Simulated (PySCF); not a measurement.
Species: CH6N2O2Si.
Numbering: `[NH2:1][SiH:2]([NH2:3])[C:4](=[O:5])[OH:6]` (hydrogens: H7, H8 on N1; H9 on Si2; H10, H11 on N3; H12 on O6)

Computed by this run: PySCF 2.14.0, PBE0-D3(BJ)/def2-SVP geometry optimisation, gas phase; density fitting, grid level 1; the optimiser is geomeTRIC in internal coordinates, started from a GFN2-xTB structure with every atom displaced at random (about 0.01 Å).

Step 1: E = -16067.5388 eV
```
atom  x, y, z in Å  |  force x, y, z in eV/Å
N1     -0.6915    1.4936   -0.4277   -0.055  -0.089   0.202
Si2    -0.4381    0.0540    0.4872   -0.117  -0.099   0.057
N3     -1.6927   -1.0604    0.1103    0.080   0.043  -0.341
C4      1.3202   -0.5306   -0.0519    0.301   0.111  -0.102
O5      1.6863   -1.6776   -0.1209   -0.135   0.079   0.034
O6      2.1636    0.4909   -0.3402   -0.313  -0.075   0.058
H7      0.1407    2.0270   -0.6445    0.133   0.098  -0.070
H8     -1.4583    2.1089   -0.1750   -0.017  -0.021  -0.076
H9     -0.3737    0.1436    1.9826   -0.023  -0.010  -0.045
H10    -1.8235   -1.2446   -0.8859   -0.061  -0.005   0.269
H11    -1.8074   -1.9099    0.6510    0.017   0.012   0.042
H12     3.0024    0.0808   -0.6029    0.189  -0.044  -0.025
```

Step 2: E = -16067.5478 eV
```
atom  x, y, z in Å  |  force x, y, z in eV/Å
N1     -0.6847    1.4941   -0.4198    0.054   0.034   0.123
Si2    -0.4370    0.0492    0.4857   -0.032   0.005  -0.037
N3     -1.6916   -1.0627    0.1087    0.075   0.019  -0.103
C4      1.3258   -0.5214   -0.0594   -0.052   0.125   0.005
O5      1.6664   -1.6753   -0.1230    0.099   0.032  -0.020
O6      2.1709    0.4953   -0.3460   -0.055  -0.185   0.018
H7      0.1482    2.0318   -0.6423   -0.031  -0.017  -0.014
H8     -1.4616    2.1050   -0.1899   -0.014  -0.012  -0.063
H9     -0.3778    0.1296    1.9791   -0.011  -0.020   0.006
H10    -1.8492   -1.2512   -0.8773   -0.048  -0.016   0.049
H11    -1.8024   -1.9074    0.6581    0.003   0.020   0.037
H12     3.0210    0.0888   -0.5918    0.012   0.015  -0.002
```

Step 3: E = -16067.5527 eV
```
atom  x, y, z in Å  |  force x, y, z in eV/Å
N1     -0.6747    1.4969   -0.4091    0.118   0.072   0.056
Si2    -0.4362    0.0441    0.4834   -0.010   0.047  -0.077
N3     -1.6928   -1.0619    0.1065    0.052  -0.019   0.083
C4      1.3297   -0.5210   -0.0636   -0.004   0.049  -0.010
O5      1.6854   -1.6693   -0.1333    0.005  -0.130   0.023
O6      2.1693    0.4947   -0.3463    0.108   0.072  -0.015
H7      0.1572    2.0363   -0.6378   -0.095  -0.070   0.013
H8     -1.4644    2.1024   -0.2143   -0.014  -0.021  -0.031
H9     -0.3857    0.1090    1.9767    0.013  -0.020   0.028
H10    -1.8841   -1.2574   -0.8681   -0.030  -0.020  -0.113
H11    -1.8052   -1.8967    0.6710   -0.019   0.023   0.023
H12     3.0295    0.0987   -0.5831   -0.125   0.016   0.021
```

**Question.** Estimate the geometry and energy of step 4. (The exact step hangs on the optimiser's Hessian estimate; all steps are aligned on step 3, rigid shifts and turns removed.)

**Answer.** E = -16067.5553 eV, largest force 0.112 eV/Å
```
atom  x, y, z in Å  |  force x, y, z in eV/Å
N1     -0.6673    1.4998   -0.4005    0.045   0.036   0.040
Si2    -0.4334    0.0420    0.4815   -0.014   0.037  -0.046
N3     -1.6900   -1.0623    0.1030    0.025  -0.031   0.056
C4      1.3339   -0.5183   -0.0637   -0.079  -0.039   0.027
O5      1.6897   -1.6678   -0.1304    0.021  -0.029   0.007
O6      2.1698    0.4991   -0.3456    0.089   0.063  -0.026
H7      0.1609    2.0394   -0.6330   -0.027  -0.025  -0.004
H8     -1.4671    2.0988   -0.2305   -0.014  -0.021  -0.015
H9     -0.3861    0.0932    1.9766    0.015  -0.014   0.010
H10    -1.8985   -1.2622   -0.8680    0.001  -0.006  -0.064
H11    -1.8105   -1.8878    0.6793   -0.026   0.020   0.008
H12     3.0264    0.1017   -0.5867   -0.034   0.009   0.006
```

The energy changes by -0.0026 eV. The first-order estimate −F·Δx gives -0.0036 eV and the mean of the old and new forces, exact on a quadratic surface, -0.0025 eV. The step makes an angle of 73° with the force vector and moves no atom by more than 0.017 Å.

What follows is the cost of the whole optimisation. On one thread of an Arm Neoverse V1, shared host with 32 logical CPUs at a one-minute load of 22, this took 72 s and 0.51 GiB of memory at its peak.
